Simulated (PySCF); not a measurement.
Isomers C$_{6}$H$_{14}$Si$_{3}$:

A. SMILES [SiH3]C1([SiH3])[SiH2]C=C1C1CC1
B. SMILES C[SiH2]C#C[C@@H]1[SiH2]C[Si@@H]1C
C. `C#C[C@@H]1[SiH2]C[SiH2][C@@H](C)[SiH2]1`

Spectrum 1. 1H NMR (400 MHz, computed): δ 4.94 (m, 1H), 4.84 (m, 2H), 4.17 (s, 6H), 1.32 (m, 1H), 1.05 (m, 2H), 0.76 (m, 2H). 13C{1H} NMR (computed): δ 187.3 (C), 111.4 (CH), 16.6 (CH2), 16.6 (CH), 15.3 (C).

Spectrum 2. 1H NMR (400 MHz, computed): δ 4.68 (m, 1H), 4.58 (m, 1H), 4.56 (m, 1H), 4.41 (m, 1H), 4.23 (m, 1H), 4.14 (m, 1H), 1.40 (m, 1H), 1.38 (m, 1H), 1.21 (d, 3H), 0.79 (m, 1H), 0.46 (m, 1H), -0.32 (m, 1H). 13C{1H} NMR (computed): δ 88.8 (C), 72.9 (CH), 13.4 (CH3), -0.3 (CH), -1.2 (CH), -11.1 (CH2).

Spectrum 3. 1H NMR (400 MHz, computed): δ 5.18 (m, 1H), 5.05 (m, 1H), 4.82 (m, 1H), 4.47 (m, 1H), 4.47 (m, 1H), 2.33 (m, 1H), 0.63 (m, 1H), 0.56 (d, 3H), 0.39 (m, 1H), 0.24 (m, 3H). 13C{1H} NMR (computed): δ 117.4 (C), 80.6 (C), 9.5 (CH), -2.7 (CH3), -3.1 (CH2), -3.7 (CH3).

Theoretical values (PySCF 2.14): σ from GIAO-PBE0/pcSseg-1, geometry: GFN2-xTB. One conformer, no solvent, non-relativistic Hamiltonian, fast rotation and ring inversion assumed for equivalent nuclei.

Chemical shifts δ = σref − σ; 1H (31.72 ppm) and 13C (186.93 ppm) against TMS, all at this level. Where no couplings were computed, multiplicities follow the n + 1 count of equivalent neighbours, and m marks all less simple cases (inequivalent or close neighbours, rings, F or P nearby). Shifts are as computed. Against solution values, carbons near 30 ppm lie about +3 ppm off and those near 130 ppm about +5 ppm. Of 1309 compounds with measured shifts, 239 miss one by over three times the rms of a fit or turn the order of signals round; such compounds aren't used in these exercises.

Question: Match each spectrum to its structure.

Answer: 1–A, 2–C, 3–B.

- Spectrum 1 (A): 5 13C signals; δC 111.4 is an alkene CH; δC 16.6 is a three-membered-ring carbon.
- Spectrum 2 (C): 6 13C signals; δC 88.8 is an alkyne carbon; δC 72.9 is a terminal alkyne carbon.
- Spectrum 3 (B): 6 13C signals; δC 80.6 is an alkyne carbon; δC 9.5 is a propargylic sp3 CH bonded to 2 Si.

Cost: 3 timed runs behind this (PBE0/pcSseg-1 NMR shielding; inputs of 23 atoms) took 73 s to 1.9 min of wall time each, on one thread of Arm Neoverse N1 or Arm Neoverse V1. The hosts were shared with other jobs, which can slow a run.
